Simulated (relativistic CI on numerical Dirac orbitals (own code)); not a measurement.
**Line list: Electric-dipole lines, Rf CII**

Method of calculation: Dirac-Coulomb-Breit CI, separate exchange-only KLI orbitals for each configuration, model QED (radiative potential, 1s self-energy scaled to tabulated hydrogen-like ionisation energies), unscaled Slater integrals (own radial code, finite nucleus).

Configuration list (outside the closed core 1s2): 2s, 2p, 3s, 3p, 3d, 4s, 4p, 4d, 4f, 5s, 5p, 5d, 5f, 5g. Levels of other configurations are missing.

| λ vac (nm) | Lower | Upper | A (s⁻¹) | log gf | S velocity/length |
| --- | --- | --- | --- | --- | --- |
| 0.04428 | 2p 2P°_1/2 [2] | 3d 2D_3/2 [7] | 7.29e+15 | -0.07 | 1.00 |
| 0.05976 | 2p 2P°_3/2 [3] | 3d 2D_5/2 [8] | 6.83e+15 | 0.34 | 1.00 |
| 0.11552 | 3d 2D_3/2 [7] | 5f 2F°_5/2 [20] | 5.15e+14 | -0.21 | 1.00 |
| 0.12095 | 3d 2D_5/2 [8] | 5f 2F°_7/2 [23] | 4.93e+14 | -0.06 | 1.00 |
| 0.15258 | 2s 2S_1/2 [1] | 2p 2P°_3/2 [3] | 3.68e+14 | -0.29 | 1.02 |
| 0.16554 | 3p 2P°_3/2 [6] | 4d 2D_5/2 [14] | 7.45e+14 | 0.26 | 1.00 |
| 0.16572 | 3d 2D_3/2 [7] | 4f 2F°_5/2 [13] | 1.49e+15 | 0.57 | 1.00 |
| 0.17581 | 3d 2D_5/2 [8] | 4f 2F°_7/2 [15] | 1.48e+15 | 0.74 | 1.00 |
| 0.35595 | 4p 2P°_3/2 [11] | 5d 2D_5/2 [21] | 1.51e+14 | 0.24 | 1.00 |
| 0.35633 | 4d 2D_3/2 [12] | 5f 2F°_5/2 [20] | 2.66e+14 | 0.48 | 1.00 |
| 0.37504 | 4f 2F°_5/2 [13] | 5g 2G_7/2 [22] | 4.57e+14 | 0.89 | 1.00 |
| 0.37508 | 4d 2D_5/2 [14] | 5f 2F°_7/2 [23] | 2.80e+14 | 0.67 | 1.00 |
| 0.38372 | 4f 2F°_7/2 [15] | 5g 2G_9/2 [24] | 4.59e+14 | 1.01 | 1.00 |
| 0.43323 | 4p 2P°_3/2 [11] | 5s 2S_1/2 [16] | 1.36e+14 | -0.12 | 1.01 |
| 0.51391 | 3s 2S_1/2 [4] | 3p 2P°_3/2 [6] | 6.02e+13 | -0.02 | 1.01 |
| 0.52991 | 3p 2P°_1/2 [5] | 3d 2D_3/2 [7] | 3.84e+13 | -0.19 | 1.00 |
| 1.2420 | 4s 2S_1/2 [9] | 4p 2P°_3/2 [11] | 1.46e+13 | 0.13 | 1.01 |
| 1.2769 | 4p 2P°_1/2 [10] | 4d 2D_3/2 [12] | 1.18e+13 | 0.06 | 1.01 |
| 2.4698 | 5s 2S_1/2 [16] | 5p 2P°_3/2 [18] | 4.74e+12 | 0.24 | 1.02 |
| 2.5356 | 5p 2P°_1/2 [17] | 5d 2D_3/2 [19] | 4.12e+12 | 0.20 | 1.02 |

Terms are leading LS components. Brackets give the number of a level in order of energy, since labels repeat. The list gives strong lines, with weight on those to low levels. Levels whose partners in the same complex of configurations lie outside the list can be far off, and so can their lines. Rates are taken at the computed energies, electric ones in the length gauge. A velocity-to-length ratio far from 1 marks an uncertain rate.

At this charge energies of transitions that change n are usually good to better than 1 %, and those within a shell (Δn = 0) to a few per cent.

Timing: the calculation behind this needed 1 s of wall time on one thread (processor not recorded).
